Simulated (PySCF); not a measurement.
Cl2Ni, triplet, at a GFN2-xTB geometry (such geometries of metal compounds can be far from the true shape); PySCF with HF/6-31G, IEF-PCM(methanol).

PySCF was given this input:
```python
from pyscf import gto, scf, solvent

mol = gto.Mole()
mol.atom = '''
    Ni    0.00000000    0.00000000    0.00000000
    Cl    0.00000000    0.00000000    1.93482717
    Cl   -0.00000000   -0.00000000   -1.93482717
'''
mol.basis = '6-31g'
mol.spin = 2
mol.verbose = 4
mol.build()

mf = scf.UHF(mol)
mf = mf.PCM()
mf.with_solvent.method = 'IEF-PCM'
mf.with_solvent.eps = 32.613
mf.kernel()
mf.analyze()
```

Problem. Write the output that PySCF gives for this input, abridged.

Solution. 
```
PySCF version 2.14.0

[INPUT] verbose = 4
[INPUT] num. atoms = 3
[INPUT] num. electrons = 62
[INPUT] charge = 0
[INPUT] spin (= nelec alpha-beta = 2S) = 2
[INPUT] symmetry False subgroup None
[INPUT] Mole.unit = angstrom
[INPUT] Symbol           X                Y                Z      unit          X                Y                Z       unit  Magmom
[INPUT]  1 Ni     0.000000000000   0.000000000000   0.000000000000 AA    0.000000000000   0.000000000000   0.000000000000 Bohr   0.0
[INPUT]  2 Cl     0.000000000000   0.000000000000   1.934827170000 AA    0.000000000000   0.000000000000   3.656293449667 Bohr   0.0
[INPUT]  3 Cl     0.000000000000   0.000000000000  -1.934827170000 AA    0.000000000000   0.000000000000  -3.656293449667 Bohr   0.0

nuclear repulsion = 299.89387205772
number of shells = 25
number of NR pGTOs = 182
number of NR cGTOs = 53
basis = 6-31g
ecp = {}

******** <class 'pyscf.solvent._attach_solvent.PCMUHF'> ********
method = PCMUHF
initial guess = minao
damping factor = 0
level_shift factor = 0
DIIS = <class 'pyscf.scf.diis.CDIIS'>
diis_start_cycle = 1
diis_space = 8
diis_damp = 0
SCF conv_tol = 1e-09
SCF conv_tol_grad = None
SCF max_cycles = 50
direct_scf = True
direct_scf_tol = 1e-13
number electrons alpha = 32  beta = 30
******** <class 'pyscf.solvent.pcm.PCM'> (In testing) ********

WARN: PCM is an experimental feature. It is still in testing.
Features and APIs may be changed in the future.

lebedev_order = 29 (302 grids per sphere)
eps = 32.613
frozen = False
Set gradient conv threshold to 3.16228e-05
PCM E_diel = -0.00152151561572357
Solvent Energy = -0.00152151561572357
init E= -2424.81360938396

PCM E_diel = -0.64160230582113
Solvent Energy = -0.64160230582113
cycle= 1 E= -2408.23632811086  delta_E= 16.6  |g|=  4.8  |ddm|= 7.04
PCM E_diel = -1.26628839287833
Solvent Energy = -1.26628839287833
cycle= 2 E= -2404.98839265767  delta_E= 3.25  |g|= 6.26  |ddm|= 15.2
PCM E_diel = -0.0326687276412622
Solvent Energy = -0.0326687276412622
cycle= 3 E= -2421.86779828973  delta_E= -16.9  |g|= 3.36  |ddm|= 12.3
PCM E_diel = -0.0250451787467839
Solvent Energy = -0.0250451787467839
cycle= 4 E= -2423.49788206543  delta_E= -1.63  |g|= 2.34  |ddm|= 1.18
PCM E_diel = -0.000123656392488108
Solvent Energy = -0.000123656392488108
cycle= 5 E= -2424.95897786272  delta_E= -1.46  |g|= 0.999  |ddm|= 1.44
PCM E_diel = -0.0117095916144711
Solvent Energy = -0.0117095916144711
cycle= 6 E= -2425.44910260669  delta_E= -0.49  |g|= 0.254  |ddm|= 0.709
PCM E_diel = -0.0270075607948184
Solvent Energy = -0.0270075607948184
cycle= 7 E= -2425.59917156918  delta_E= -0.15  |g|= 0.267  |ddm|= 0.584
PCM E_diel = -0.0296193934490222
Solvent Energy = -0.0296193934490222
cycle= 8 E= -2425.64352351454  delta_E= -0.0444  |g|= 0.0507  |ddm|= 0.474
PCM E_diel = -0.0295397091591848
Solvent Energy = -0.0295397091591848
cycle= 9 E= -2425.64434967898  delta_E= -0.000826  |g|= 0.047  |ddm|= 0.0695
PCM E_diel = -0.0290207097170108
Solvent Energy = -0.0290207097170108
cycle= 10 E= -2425.64523108034  delta_E= -0.000881  |g|= 0.0176  |ddm|= 0.0943
PCM E_diel = -0.0291026782549323
Solvent Energy = -0.0291026782549323
cycle= 11 E= -2425.64537968935  delta_E= -0.000149  |g|= 0.00282  |ddm|= 0.0236
PCM E_diel = -0.0290947515805875
Solvent Energy = -0.0290947515805875
cycle= 12 E= -2425.64538265137  delta_E= -2.96e-06  |g|= 0.00212  |ddm|= 0.00348
PCM E_diel = -0.0291113195844234
Solvent Energy = -0.0291113195844234
cycle= 13 E= -2425.64538429325  delta_E= -1.64e-06  |g|= 0.000486  |ddm|= 0.00208
PCM E_diel = -0.0291195184084905
Solvent Energy = -0.0291195184084905
cycle= 14 E= -2425.64538436831  delta_E= -7.51e-08  |g|= 2.47e-05  |ddm|= 0.000497
PCM E_diel = -0.0291205505062069
Solvent Energy = -0.0291205505062069
cycle= 15 E= -2425.64538436884  delta_E= -5.35e-10  |g|= 1e-05  |ddm|= 5.41e-05
PCM E_diel = -0.0291207089242561
Solvent Energy = -0.0291207089242561
Extra cycle  E= -2425.64538436889  delta_E= -4.64e-11  |g|= 5.94e-06  |ddm|= 1.63e-05
converged SCF energy = -2425.64538436889  <S^2> = 2.0029314  2S+1 = 3.0019536
**** SCF Summaries ****
Total Energy =                       -2425.645384368889154
Nuclear Repulsion Energy =             299.893872057719818
One-electron Energy =                -3960.270562007900480
Two-electron Energy =                 1234.760426290216174
Two-electron Coulomb Energy =         1351.899879840453423
DFT Exchange-Correlation Energy =     -117.139453550237249
**** MO energy ****
                             alpha | beta                alpha | beta
MO #1   energy= -305.656038552795  | -305.655014947236  occ= 1 | 1
MO #2   energy= -104.78744216328   | -104.786789008903  occ= 1 | 1
MO #3   energy= -104.78742968155   | -104.786776549118  occ= 1 | 1
MO #4   energy= -38.0162014338884  | -37.9416393785595  occ= 1 | 1
MO #5   energy= -33.0679346305252  | -32.9700471019715  occ= 1 | 1
MO #6   energy= -33.0288946967525  | -32.9700471019714  occ= 1 | 1
MO #7   energy= -33.0288946967525  | -32.9682244276975  occ= 1 | 1
MO #8   energy= -10.535507095198   | -10.5348497889675  occ= 1 | 1
MO #9   energy= -10.5354986861372  | -10.534841917442   occ= 1 | 1
MO #10  energy= -8.00365232803981  | -8.00378340199549  occ= 1 | 1
MO #11  energy= -8.00364267535768  | -8.00377391269949  occ= 1 | 1
MO #12  energy= -8.00067808931298  | -7.99894719490749  occ= 1 | 1
MO #13  energy= -8.00067808931295  | -7.99894719490746  occ= 1 | 1
MO #14  energy= -8.00066881472388  | -7.9989377079108   occ= 1 | 1
MO #15  energy= -8.00066881472386  | -7.99893770791078  occ= 1 | 1
MO #16  energy= -5.04326405855763  | -4.84941823039317  occ= 1 | 1
MO #17  energy= -3.52545189500571  | -3.23553305227706  occ= 1 | 1
MO #18  energy= -3.42415337311722  | -3.23553305227699  occ= 1 | 1
MO #19  energy= -3.42415337311717  | -3.20042792370215  occ= 1 | 1
MO #20  energy= -1.11670924341489  | -1.10762003503059  occ= 1 | 1
MO #21  energy= -1.08304415286201  | -1.07655856287675  occ= 1 | 1
MO #22  energy= -0.844202634459466 | -0.731473063794618 occ= 1 | 1
MO #23  energy= -0.844202634459457 | -0.651185825248785 occ= 1 | 1
MO #24  energy= -0.789478233535299 | -0.651184343990349 occ= 1 | 1
MO #25  energy= -0.740762183070675 | -0.49397087010733  occ= 1 | 1
MO #26  energy= -0.7407605640488   | -0.493640715124889 occ= 1 | 1
MO #27  energy= -0.506874908480933 | -0.473574909672646 occ= 1 | 1
MO #28  energy= -0.498021637624693 | -0.473574909672639 occ= 1 | 1
MO #29  energy= -0.47878200259697  | -0.46963391792606  occ= 1 | 1
MO #30  energy= -0.478782002596963 | -0.469633917926053 occ= 1 | 1
MO #31  energy= -0.454428807920419 | 0.0929314906684406 occ= 1 | 0
MO #32  energy= -0.454428807920414 | 0.112933791909425  occ= 1 | 0
MO #33  energy= 0.0899049428446368 | 0.112933791909433  occ= 0 | 0
MO #34  energy= 0.112228845463733  | 0.149000595263821  occ= 0 | 0
MO #35  energy= 0.112228845463739  | 0.216800721530107  occ= 0 | 0
MO #36  energy= 0.149078665740146  | 0.216800721530113  occ= 0 | 0
MO #37  energy= 0.304772921423571  | 0.314759224505935  occ= 0 | 0
MO #38  energy= 0.304772921423575  | 0.314759224505943  occ= 0 | 0
MO #39  energy= 0.305571853362907  | 0.317537403952465  occ= 0 | 0
MO #40  energy= 0.620448381057348  | 0.622033673924318  occ= 0 | 0

To work with the spin densities directly, `use mulliken_meta_spin()` only printing them here.

 ** Mulliken spin pop alpha/beta on meta-lowdin orthogonal AOs **
 ** Mulliken Spin Density (per AO)  **
spin_pop of  0 Ni 1s       -0.00000
spin_pop of  0 Ni 2s       -0.00000
spin_pop of  0 Ni 3s       -0.00001
spin_pop of  0 Ni 4s       -0.00847
spin_pop of  0 Ni 5s        0.00168
spin_pop of  0 Ni 2px      -0.00000
spin_pop of  0 Ni 2py      -0.00000
spin_pop of  0 Ni 2pz      -0.00000
spin_pop of  0 Ni 3px       0.00001
spin_pop of  0 Ni 3py       0.00001
spin_pop of  0 Ni 3pz      -0.00004
spin_pop of  0 Ni 4px      -0.00108
spin_pop of  0 Ni 4py      -0.00108
spin_pop of  0 Ni 4pz       0.00174
spin_pop of  0 Ni 5px      -0.00001
spin_pop of  0 Ni 5py      -0.00001
spin_pop of  0 Ni 5pz       0.00053
spin_pop of  0 Ni 3dxy     -0.00145
spin_pop of  0 Ni 3dyz      0.96218
spin_pop of  0 Ni 3dz^2     0.00965
spin_pop of  0 Ni 3dxz      0.96218
spin_pop of  0 Ni 3dx2-y2   -0.00145
spin_pop of  0 Ni 4dxy      0.00145
spin_pop of  0 Ni 4dyz      0.00328
spin_pop of  0 Ni 4dz^2     0.00120
spin_pop of  0 Ni 4dxz      0.00328
spin_pop of  0 Ni 4dx2-y2    0.00145
spin_pop of  1 Cl 1s       -0.00000
spin_pop of  1 Cl 2s       -0.00000
spin_pop of  1 Cl 3s        0.00064
spin_pop of  1 Cl 4s       -0.00001
spin_pop of  1 Cl 2px       0.00000
spin_pop of  1 Cl 2py       0.00000
spin_pop of  1 Cl 2pz      -0.00000
spin_pop of  1 Cl 3px       0.01817
spin_pop of  1 Cl 3py       0.01817
spin_pop of  1 Cl 3pz      -0.00365
spin_pop of  1 Cl 4px      -0.00035
spin_pop of  1 Cl 4py      -0.00035
spin_pop of  1 Cl 4pz      -0.00012
spin_pop of  2 Cl 1s       -0.00000
spin_pop of  2 Cl 2s       -0.00000
spin_pop of  2 Cl 3s        0.00064
spin_pop of  2 Cl 4s       -0.00001
spin_pop of  2 Cl 2px       0.00000
spin_pop of  2 Cl 2py       0.00000
spin_pop of  2 Cl 2pz      -0.00000
spin_pop of  2 Cl 3px       0.01817
spin_pop of  2 Cl 3py       0.01817
spin_pop of  2 Cl 3pz      -0.00365
spin_pop of  2 Cl 4px      -0.00035
spin_pop of  2 Cl 4py      -0.00035
spin_pop of  2 Cl 4pz      -0.00012
 ** Mulliken Spin Density (per atom)  **
spin density of  0 Ni =      1.93502
spin density of  1 Cl =      0.03249
spin density of  2 Cl =      0.03249
 ** Mulliken pop alpha/beta on meta-lowdin orthogonal AOs **
 ** Mulliken pop       alpha | beta **
In total            32.00000 | 30.00000
 ** Mulliken atomic charges   ( Nelec_alpha | Nelec_beta ) **
charge of  0Ni =      1.45861  (    14.23821     12.30318 )
charge of  1Cl =     -0.72930  (     8.88090      8.84841 )
charge of  2Cl =     -0.72930  (     8.88090      8.84841 )
Dipole moment(X, Y, Z, Debye): -0.00000,  0.00000, -0.00000
```
